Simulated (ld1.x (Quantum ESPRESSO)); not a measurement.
Building the RRKJ potential for Bi (Z = 83) (PBE, fully relativistic).

Input for ld1.x (Quantum ESPRESSO) 7.5:

```
&input
   title='Bi', zed=83., rel=2, dft='PBE', iswitch=3,
   config='[Xe] 4f14 5d10 6s2 6p1', rel_dist='average',
   nld=5, rlderiv=2.15, eminld=-5.0, emaxld=5.0, deld=0.02
 /
 &inputp
   pseudotype=2, tm=.false., lloc=1,
   nlcc=.true., new_core_ps=.true., rcore=0.75,
   file_pseudopw='Bi.UPF', file_wfcaegen='ae.wfc', file_wfcncgen='nc.wfc', file_beta='beta', file_chi='chi'
 /
3
6S  1  0   2.00   0.00  1.70  1.70  0.0
5D  3  2  10.00   0.00  1.40  1.40  0.0
6P  2  1   1.00   0.00  1.95  1.95  0.0
 &test
   configts(1)='5d10 6s2 6p1'
 /
```

Command:

```bash
ld1.x < Bi.in > Bi.out
```

The program printed (shortened: banner, matrices, multipoles, cross overlaps and the repeated all-electron block are left out):

```
Program LD1 v.7.5
     --------------------------- All-electron run ----------------------------

     Bi
     dirac relativistic calculation

     atomic number is 83.00
     dft =PBE   lsd =0 sic =0 latt =0  beta=0.20 tr2=1.0E-14
     Exchange-correlation= PBE
                           (   1   4   3   4   0   0   0)
     mesh =1283 r(mesh) = 100.09897 a.u. xmin = -7.00 dx = 0.01250
     1 Ry =  13.60569312 eV, c = 137.03599908

     n l j   nl                  e(Ry)          e(Ha)          e(eV)
     Spin orbit split results
     1 0 0.5 1S 1( 2.00)     -6654.5853     -3327.2926    -90540.2453
     2 0 0.5 2S 1( 2.00)     -1195.5952      -597.7976    -16266.9018
     2 1 0.5 2P 1( 2.00)     -1148.5692      -574.2846    -15627.0805
     2 1 1.5 2P 1( 4.00)      -978.0368      -489.0184    -13306.8684
     3 0 0.5 3S 1( 2.00)      -289.5391      -144.7695     -3939.3797
     3 1 0.5 3P 1( 2.00)      -268.3335      -134.1668     -3650.8637
     3 1 1.5 3P 1( 4.00)      -230.1496      -115.0748     -3131.3454
     4 0 0.5 4S 1( 2.00)       -67.4495       -33.7247      -917.6967
     4 1 0.5 4P 1( 2.00)       -58.2347       -29.1173      -792.3234
     4 1 1.5 4P 1( 4.00)       -48.8249       -24.4124      -664.2965
     3 2 1.5 3D 1( 4.00)      -195.4912       -97.7456     -2659.7928
     3 2 2.5 3D 1( 6.00)      -187.3986       -93.6993     -2549.6879
     5 0 0.5 5S 1( 2.00)       -12.8512        -6.4256      -174.8491
     5 1 0.5 5P 1( 2.00)        -9.6599        -4.8299      -131.4296
     5 1 1.5 5P 1( 4.00)        -7.8481        -3.9241      -106.7795
     4 2 1.5 4D 1( 4.00)       -33.8638       -16.9319      -460.7407
     4 2 2.5 4D 1( 6.00)       -32.1080       -16.0540      -436.8520
     4 3 2.5 4F 1( 6.00)       -12.6951        -6.3476      -172.7259
     4 3 3.5 4F 1( 8.00)       -12.2916        -6.1458      -167.2356
     5 2 1.5 5D 1( 4.00)        -3.4011        -1.7006       -46.2747
     5 2 2.5 5D 1( 6.00)        -3.1788        -1.5894       -43.2503
     6 0 0.5 6S 1( 2.00)        -2.2532        -1.1266       -30.6570
     6 1 0.5 6P 1( 0.33)        -1.5575        -0.7787       -21.1908
     6 1 1.5 6P 1( 0.67)        -1.3581        -0.6791       -18.4782
     Averaged results
     1 0     1S 1( 2.00)     -6654.5853     -3327.2926    -90540.2453
     2 0     2S 1( 2.00)     -1195.5952      -597.7976    -16266.9018
     2 1     2P 1( 6.00)     -1034.8809      -517.4405    -14080.2724
     3 0     3S 1( 2.00)      -289.5391      -144.7695     -3939.3797
     3 1     3P 1( 6.00)      -242.8776      -121.4388     -3304.5181
     4 0     4S 1( 2.00)       -67.4495       -33.7247      -917.6967
     4 1     4P 1( 6.00)       -51.9615       -25.9807      -706.9722
     3 2     3D 1(10.00)      -190.6356       -95.3178     -2593.7298
     5 0     5S 1( 2.00)       -12.8512        -6.4256      -174.8491
     5 1     5P 1( 6.00)        -8.4521        -4.2260      -114.9962
     4 2     4D 1(10.00)       -32.8103       -16.4052      -446.4075
     4 3     4F 1(14.00)       -12.4645        -6.2323      -169.5886
     5 2     5D 1(10.00)        -3.2678        -1.6339       -44.4601
     6 0     6S 1( 2.00)        -2.2532        -1.1266       -30.6570
     6 1     6P 1( 1.00)        -1.4246        -0.7123       -19.3824

     final scf error:  5.2E-15 reached in  23 iterations

     Etot =  -43161.210756 Ry,  -21580.605378 Ha, -587238.188365 eV

     Ekin =   50493.983105 Ry,   25246.991552 Ha,  687005.638681 eV
     Encl = -109349.403065 Ry,  -54674.701533 Ha,-1487774.421289 eV
     Eh   =   16490.484004 Ry,    8245.242002 Ha,  224364.464806 eV
     Exc  =    -796.274799 Ry,    -398.137400 Ha,  -10833.870563 eV

     normalization and overlap integrals

     s(1S/1S) =  1.000000  <r> =   0.0158  <r2> =    0.0003  r(max) =   0.0096
     s(2S/2S) =  1.000000  <r> =   0.0658  <r2> =    0.0052  r(max) =   0.0561
     s(2P/2P) =  1.000000  <r> =   0.0539  <r2> =    0.0036  r(max) =   0.0415
     s(2P/2P) =  1.000000  <r> =   0.0629  <r2> =    0.0048  r(max) =   0.0489
     s(3S/3S) =  1.000000  <r> =   0.1710  <r2> =    0.0336  r(max) =   0.1582
     s(3P/3P) =  1.000000  <r> =   0.1615  <r2> =    0.0305  r(max) =   0.1486
     s(3P/3P) =  1.000000  <r> =   0.1780  <r2> =    0.0368  r(max) =   0.1643
     s(4S/4S) =  1.000000  <r> =   0.3768  <r2> =    0.1605  r(max) =   0.3565
     s(4P/4P) =  1.000000  <r> =   0.3777  <r2> =    0.1625  r(max) =   0.3521
     s(4P/4P) =  1.000000  <r> =   0.4124  <r2> =    0.1933  r(max) =   0.3843
     s(3D/3D) =  1.000000  <r> =   0.1545  <r2> =    0.0280  r(max) =   0.1279
     s(3D/3D) =  1.000000  <r> =   0.1595  <r2> =    0.0297  r(max) =   0.1312
     s(5S/5S) =  1.000000  <r> =   0.8317  <r2> =    0.7749  r(max) =   0.7739
     s(5P/5P) =  1.000000  <r> =   0.8854  <r2> =    0.8834  r(max) =   0.8034
     s(5P/5P) =  1.000000  <r> =   0.9748  <r2> =    1.0710  r(max) =   0.8879
     s(4D/4D) =  1.000000  <r> =   0.4161  <r2> =    0.2000  r(max) =   0.3748
     s(4D/4D) =  1.000000  <r> =   0.4271  <r2> =    0.2105  r(max) =   0.3843
     s(4F/4F) =  1.000000  <r> =   0.4380  <r2> =    0.2291  r(max) =   0.3391
     s(4F/4F) =  1.000000  <r> =   0.4442  <r2> =    0.2355  r(max) =   0.3434
     s(5D/5D) =  1.000000  <r> =   1.2029  <r2> =    1.6690  r(max) =   1.0188
     s(5D/5D) =  1.000000  <r> =   1.2444  <r2> =    1.7876  r(max) =   1.0446
     s(6S/6S) =  1.000000  <r> =   2.0695  <r2> =    4.8028  r(max) =   1.8334
     s(6P/6P) =  1.000000  <r> =   2.4348  <r2> =    6.6849  r(max) =   2.1036
     s(6P/6P) =  1.000000  <r> =   2.6987  <r2> =    8.1971  r(max) =   2.3541

     ------------------------ End of All-electron run ------------------------

     --------------------- Generating NC pseudopotential ---------------------

      Generating local pot.: lloc=1, j= 0.50, matching radius rcloc =   1.9500

      Generating local pot.: lloc=1, j= 1.50, matching radius rcloc =   1.9500

      Computing core charge for nlcc:

       r > 0.75 : true rho core
      Core charge pseudized with two Bessel functions
      Integrated core pseudo-charge :  26.91

     Fully relativistic calculation: |psi|^2

     Wfc 6S LC norm =  0.99986990 SC norm =  0.00012438 missing  0.00000572

     Wfc 5D LC norm =  0.99963423 SC norm =  0.00036561 missing  0.00000017

     Wfc 5D LC norm =  0.99965675 SC norm =  0.00034053 missing  0.00000271

      Wfc   6S  rcut= 1.701  Estimated cut-off energy=       41.99 Ry
      This function has    0 nodes for 0 < r <    1.701

      Wfc   5D  rcut= 1.393  Estimated cut-off energy=      121.18 Ry
      This function has    0 nodes for 0 < r <    1.393

      Wfc   5D  rcut= 1.393  Estimated cut-off energy=      120.90 Ry
      This function has    0 nodes for 0 < r <    1.393

     ------------------- End of pseudopotential generation -------------------

     Computing logarithmic derivative in   2.14348
     Computing logarithmic derivative in   2.14348
     Computing the partial wave expansion
     R is outside the sphere for l=    0 j= 0.50
       no projector for channel:   1
       no projector for channel:   1
     R is outside the sphere for l=    2 j= 1.50
     R is outside the sphere for l=    2 j= 2.50

     ---------------------- Testing the pseudopotential ----------------------

     Bi
     dirac relativistic calculation

     atomic number is 83.00   valence charge is 15.00
     dft =PBE   lsd =0 sic =0 latt =0  beta=0.20 tr2=1.0E-14
     mesh =1283 r(mesh) = 100.09897 xmin = -7.00 dx = 0.01250

     n l  j  nl             e AE (Ry)       e PS (Ry)    De AE-PS (Ry)
     3 2 1.5 5D   1( 4.00)       -3.40112       -3.40112        0.00000
     3 2 2.5 5D   1( 6.00)       -3.17884       -3.17884        0.00000
     1 0 0.5 6S   1( 2.00)       -2.25325       -2.25325        0.00001
     2 1 0.5 6P   1( 0.33)       -1.55750       -1.40762       -0.14987  !
     2 1 1.5 6P   1( 0.67)       -1.35812       -1.40762        0.04950  !

     eps = 1.4E-15  iter = 15

     Etot =  -43161.210756 Ry,  -21580.605378 Ha, -587238.188365 eV
     Etotps =  -230.524472 Ry,    -115.262236 Ha,   -3136.445226 eV

     Ekin =      78.771309 Ry,      39.385654 Ha,    1071.738254 eV
     Encl =    -218.078988 Ry,    -109.039494 Ha,   -2967.115787 eV
     Ehrt =     105.031916 Ry,      52.515958 Ha,    1429.032019 eV
     Ecxc =    -111.463314 Ry,     -55.731657 Ha,   -1516.535638 eV
     (Ecc =     -89.572945 Ry,     -44.786472 Ha,   -1218.701998 eV)
     Epseu=     -84.785396 Ry,     -42.392698 Ha,   -1153.564074 eV

     ---------------------- End of pseudopotential test ----------------------
```

Note: ghost state, extra bound levels that the all-electron valence spectrum of the same l lacks: s at -33.4 eV. A true bound ghost makes a file unfit for plane-wave use. The potential misses its own reference levels by up to 2.0 eV, so it is not fit for use.

Generation and configuration tests took about 6.4 s on one core of a shared server CPU.

Transferability test of the new file with ld1.x, input:

```
&input
   title='Bi', zed=83., rel=2, dft='PBE', iswitch=2,
   config='[Xe] 4f14 5d10 6s2 6p1', rel_dist='average'
 /
 &test
   file_pseudo='Bi.UPF', nconf=8,
   configts(1)='5d10 6s2 6p1',
   configts(2)='5d10 6s2 6p3',
   configts(3)='5d10 6s2 6p2',
   configts(4)='5d10 6s2 6p0',
   configts(5)='5d10 6s1 6p4',
   configts(6)='5d10 6s0 6p5',
   configts(7)='5d10 6s2 6p2.5',
   configts(8)='5d10 6s1 6p3'
 /
```

```bash
ld1.x < Bi.test.in > Bi.test.out
```

Pseudopotential blocks of its output, shortened (energy terms left out; the distinct warnings before each block abridged to one line each):

```
     ---------------------- Testing the pseudopotential ----------------------

     n l  j  nl             e AE (Ry)       e PS (Ry)    De AE-PS (Ry)
     3 2 1.5 5D   1( 4.00)       -3.40112       -3.40112        0.00000
     3 2 2.5 5D   1( 6.00)       -3.17884       -3.17885        0.00000
     1 0 0.5 6S   1( 2.00)       -2.25325       -2.25325        0.00001
     2 1 0.5 6P   1( 0.33)       -1.55750       -1.40762       -0.14987  !
     2 1 1.5 6P   1( 0.67)       -1.35812       -1.40762        0.04950  !

     eps = 4.6E-16  iter = 16

     Etot =  -43161.210756 Ry,  -21580.605378 Ha, -587238.188365 eV
     Etotps =  -230.524473 Ry,    -115.262236 Ha,   -3136.445231 eV

     ---------------------- End of pseudopotential test ----------------------

          BEWARE! Errors in PS-KS equations
     Warning: n=1, l=0 expected 0 nodes, found 1
     Warning: n=3, l=2 expected 0 nodes, found 1
     ---------------------- Testing the pseudopotential ----------------------

     n l  j  nl             e AE (Ry)       e PS (Ry)    De AE-PS (Ry)
     3 2 1.5 5D   1( 4.00)       -2.11222       -3.64536        1.53314  !
     3 2 2.5 5D   1( 6.00)       -1.89201       -3.41974        1.52772  !
     1 0 0.5 6S   1( 2.00)       -1.05806       -1.20822        0.15017  !
     2 1 0.5 6P   1( 1.00)       -0.44009       -1.52830        1.08821  !
     2 1 1.5 6P   1( 2.00)       -0.29891       -1.52830        1.22938  !

     eps = 1.1E-15  iter = 41

     Etot =  -43162.936804 Ry,  -21581.468402 Ha, -587261.672437 eV
     Etotps =  -231.211441 Ry,    -115.605720 Ha,   -3145.791911 eV
     dEtot_ae =      -1.726047 Ry
     dEtot_ps =      -0.686968 Ry,   Delta E=      -1.039079 Ry

     ---------------------- End of pseudopotential test ----------------------

          BEWARE! Errors in PS-KS equations
     Warning: n=2, l=1 expected 0 nodes, found 1
     ---------------------- Testing the pseudopotential ----------------------

     n l  j  nl             e AE (Ry)       e PS (Ry)    De AE-PS (Ry)
     3 2 1.5 5D   1( 4.00)       -2.71089       -1.15644       -1.55445  !
     3 2 2.5 5D   1( 6.00)       -2.48996       -0.88833       -1.60163  !
     1 0 0.5 6S   1( 2.00)       -1.61994       -1.58644       -0.03349  !
     2 1 0.5 6P   1( 0.67)       -0.96511       -0.39810       -0.56701  !
     2 1 1.5 6P   1( 1.33)       -0.79554       -0.39810       -0.39744  !

     eps = 3.5E-17  iter = 31

     Etot =  -43162.344445 Ry,  -21581.172223 Ha, -587253.612994 eV
     Etotps =  -103.497763 Ry,     -51.748882 Ha,   -1408.158805 eV
     dEtot_ae =      -1.133689 Ry
     dEtot_ps =     127.026709 Ry,   Delta E=    -128.160399 Ry

     ---------------------- End of pseudopotential test ----------------------

          BEWARE! Errors in PS-KS equations
     ---------------------- Testing the pseudopotential ----------------------

     n l  j  nl             e AE (Ry)       e PS (Ry)    De AE-PS (Ry)
     3 2 1.5 5D   1( 4.00)       -4.16077       -6.05985        1.89908  !
     3 2 2.5 5D   1( 6.00)       -3.93646       -5.82756        1.89110  !
     1 0 0.5 6S   1( 2.00)       -2.93791       -2.93791        0.00000
     2 1 0.5 6P   1( 0.00)       -2.19971       -1.80239       -0.39732  !
     2 1 1.5 6P   1( 0.00)       -1.96931       -1.80239       -0.16692  !

     eps = 6.6E-15  iter = 27

     Etot =  -43159.478981 Ry,  -21579.739491 Ha, -587214.626369 eV
     Etotps =  -227.194817 Ry,    -113.597408 Ha,   -3091.142957 eV
     dEtot_ae =       1.731775 Ry
     dEtot_ps =       3.329656 Ry,   Delta E=      -1.597881 Ry

     ---------------------- End of pseudopotential test ----------------------

          ---------------------- Testing the pseudopotential ----------------------

     n l  j  nl             e AE (Ry)       e PS (Ry)    De AE-PS (Ry)
     3 2 1.5 5D   1( 4.00)       -2.22934       -2.24099        0.01165  !
     3 2 2.5 5D   1( 6.00)       -2.00752       -2.01895        0.01142  !
     1 0 0.5 6S   1( 1.00)       -1.13190       -1.13716        0.00526  !
     2 1 0.5 6P   1( 1.33)       -0.49659       -0.38421       -0.11238  !
     2 1 1.5 6P   1( 2.67)       -0.34459       -0.38421        0.03962  !

     eps = 6.8E-15  iter = 18

     Etot =  -43162.212245 Ry,  -21581.106123 Ha, -587251.814319 eV
     Etotps =  -231.482165 Ry,    -115.741083 Ha,   -3149.475305 eV
     dEtot_ae =      -1.001489 Ry
     dEtot_ps =      -0.957693 Ry,   Delta E=      -0.043796 Ry

     ---------------------- End of pseudopotential test ----------------------

          ---------------------- Testing the pseudopotential ----------------------

     n l  j  nl             e AE (Ry)       e PS (Ry)    De AE-PS (Ry)
     3 2 1.5 5D   1( 4.00)       -2.34001       -2.36508        0.02507  !
     3 2 2.5 5D   1( 6.00)       -2.11658       -2.14090        0.02432  !
     1 0 0.5 6S   1( 0.00)       -1.20012       -1.20012        0.00000
     2 1 0.5 6P   1( 1.67)       -0.54896       -0.43035       -0.11861  !
     2 1 1.5 6P   1( 3.33)       -0.38700       -0.43035        0.04335  !

     eps = 4.9E-15  iter = 26

     Etot =  -43161.464210 Ry,  -21580.732105 Ha, -587241.636781 eV
     Etotps =  -230.715170 Ry,    -115.357585 Ha,   -3139.039797 eV
     dEtot_ae =      -0.253454 Ry
     dEtot_ps =      -0.190697 Ry,   Delta E=      -0.062757 Ry

     ---------------------- End of pseudopotential test ----------------------

          BEWARE! Errors in PS-KS equations
     ---------------------- Testing the pseudopotential ----------------------

     n l  j  nl             e AE (Ry)       e PS (Ry)    De AE-PS (Ry)
     3 2 1.5 5D   1( 4.00)       -2.39800       -0.00003       -2.39797  !
     3 2 2.5 5D   1( 6.00)       -2.17751       -0.00002       -2.17749  !
     1 0 0.5 6S   1( 2.00)       -1.32809       -1.63095        0.30287  !
     2 1 0.5 6P   1( 0.83)       -0.69247       -0.00000       -0.69247  !
     2 1 1.5 6P   1( 1.67)       -0.53732       -0.00000       -0.53732  !

     eps = 5.3E-15  iter = 89

     Etot =  -43162.703987 Ry,  -21581.351993 Ha, -587258.504799 eV
     Etotps =   -95.726090 Ry,     -47.863045 Ha,   -1302.419810 eV
     dEtot_ae =      -1.493230 Ry
     dEtot_ps =     134.798382 Ry,   Delta E=    -136.291612 Ry

     ---------------------- End of pseudopotential test ----------------------

          ---------------------- Testing the pseudopotential ----------------------

     n l  j  nl             e AE (Ry)       e PS (Ry)    De AE-PS (Ry)
     3 2 1.5 5D   1( 4.00)       -2.83097       -2.84506        0.01408  !
     3 2 2.5 5D   1( 6.00)       -2.60841       -2.62206        0.01365  !
     1 0 0.5 6S   1( 1.00)       -1.69756       -1.70342        0.00586  !
     2 1 0.5 6P   1( 1.00)       -1.02821       -0.89668       -0.13153  !
     2 1 1.5 6P   1( 2.00)       -0.84963       -0.89668        0.04705  !

     eps = 8.7E-16  iter = 15

     Etot =  -43161.566180 Ry,  -21580.783090 Ha, -587243.024156 eV
     Etotps =  -230.847740 Ry,    -115.423870 Ha,   -3140.843510 eV
     dEtot_ae =      -0.355424 Ry
     dEtot_ps =      -0.323268 Ry,   Delta E=      -0.032156 Ry

     ---------------------- End of pseudopotential test ----------------------
```
